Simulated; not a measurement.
The numbers below are computed, except where a source is named.
The indium ion In+, 48 electrons, occupied as [Kr] 4d10 5s2 (the NIST ground configuration).

Code: a radial shooting solver on a logarithmic mesh with Libxc functionals. Model: scalar-relativistic Kohn-Sham, PBE, spin-polarised, spherical densities, finite nucleus; Fermi nuclear charge, rms radius 4.6156 fm.

Energy parts (hartree):
total: -5881.29699
kinetic: 6129.82297
electron-nucleus: -14207.34104
Hartree: 2355.54535
exchange-correlation: -159.32427

Orbitals (lengths in bohr, moments of r in powers of bohr):
| orbital | occ. | eigenvalue (hartree) | <r^2> |
|---|---|---|---|
| 1s | 2 | -1020.171 | 0.001195 |
| 2s | 2 | -152.9845 | 0.01947 |
| 2p | 6 | -137.3437 | 0.01536 |
| 3s | 2 | -29.25231 | 0.1390 |
| 3p | 6 | -24.12964 | 0.1399 |
| 3d | 10 | -16.17615 | 0.1250 |
| 4s | 2 | -4.67147 | 0.8144 |
| 4p | 6 | -3.14573 | 0.9726 |
| 4d | 10 | -0.95819 | 1.665 |
| 5s | 2 | -0.54848 | 7.006 |

The highest occupied level is 5s at -14.925 eV. The density falls to 0.001 e/bohr^3 at r = 3.99 bohr. Summed over all electrons, <r^2> = 40.62 bohr^2, which gives a Langevin (diamagnetic) susceptibility term of -32.2 x 10^-6 cm^3/mol. For comparison, the ionisation energy in NIST's Atomic Spectra Database is 18.870 eV (measured). In exact Kohn-Sham theory the highest level is minus the ionisation energy, but local and semilocal functionals leave it too shallow, through self-interaction and a potential that decays too fast; potentials with the right tail come closer. The electron density at the nucleus is 1.796e+05 e/bohr^3 (large components only).

Run time: the calculation behind this took 0.19 s of wall time on one thread (processor not recorded).
